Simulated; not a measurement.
Two structures of CH4O2Zn, closed shell, reached by relaxing down either side of one saddle point (PBE0-D4/def2-TZVP). Energies are electronic, without zero-point energy. Basis: def2-TZVPP and def2-QZVPP; cores frozen in the correlated methods. The 3s and 3p shells of Cu and Zn are frozen; filled d shells are correlated. Extrapolation: Hartree–Fock as exp(−7.88 √X), correlation as X^−2.97. First:

```tsv
atom	x (Å)	y (Å)	z (Å)
Zn1	0.4382	-0.8339	0.8794
O2	-0.3330	-0.5423	-0.6790
C3	-0.7263	0.7075	-1.1748
H4	-1.4714	1.2040	-0.5384
O5	1.1015	-1.2725	2.4560
H6	-1.1830	0.5614	-2.1598
H7	0.1172	1.3994	-1.3043
H8	2.0569	-1.2236	2.5208
```

Second:

```
8
angstrom
Zn -0.3436 -0.1092 1.4378
O 0.5172 -0.1125 -0.8264
C -0.1768 0.4394 -1.6393
H -1.6087 0.6698 1.0592
O 0.9495 -1.0035 2.2922
H -1.1346 0.9078 -1.3526
H 0.1260 0.4931 -2.6988
H 1.6710 -1.2849 1.7278
```

Q: Which bonds change from the first to the second?

A: CH₄O₂Zn ([CH3][O][Zn][OH]) → ZnH₂O ([OH][ZnH]) + CH₂O ([CH2][O]); bonds formed: Zn1–H4; bonds broken: Zn1–O2, C3–H4.

Q: Give the saddle point's structure and its height above each. (An estimate is asked for; the value comes from the calculation.)

A: The calculation gives: 1.789 eV above the first and 0.799 eV above the second (CCSD(T) at an estimated basis limit (MP2 extrapolated from triple and quadruple zeta, plus CCSD(T) − MP2 in triple zeta)).
```
8
angstrom
Zn 0.0798 -0.1169 0.8735
O 0.5308 -0.4320 -1.1187
C -0.3916 0.4314 -1.2497
H -0.9998 0.9276 0.2180
O 0.8241 -0.8913 2.2968
H -1.4010 0.1252 -1.5639
H -0.1472 1.4750 -1.4996
H 1.5049 -1.5191 2.0434
```

The T1 diagnostic stays at or below 0.019.

Such eliminations are a main way in which metal alkyl precursors decompose in metal-organic vapour deposition.

Labels in which every atom is bracketed show which atoms are joined, not bond orders.

For scale, one of the runs: CCSD(T)/def2-TZVPP, 213 basis functions, launched by `dft run in.yaml --threads 4 --pin off --events-out ev --progress --plain --max-ram 9574MiB`. The run took 68 s on 4 CPU threads of a Oxide Virtual Turin-like (shared host), with 3.2 GiB of host memory at its peak.
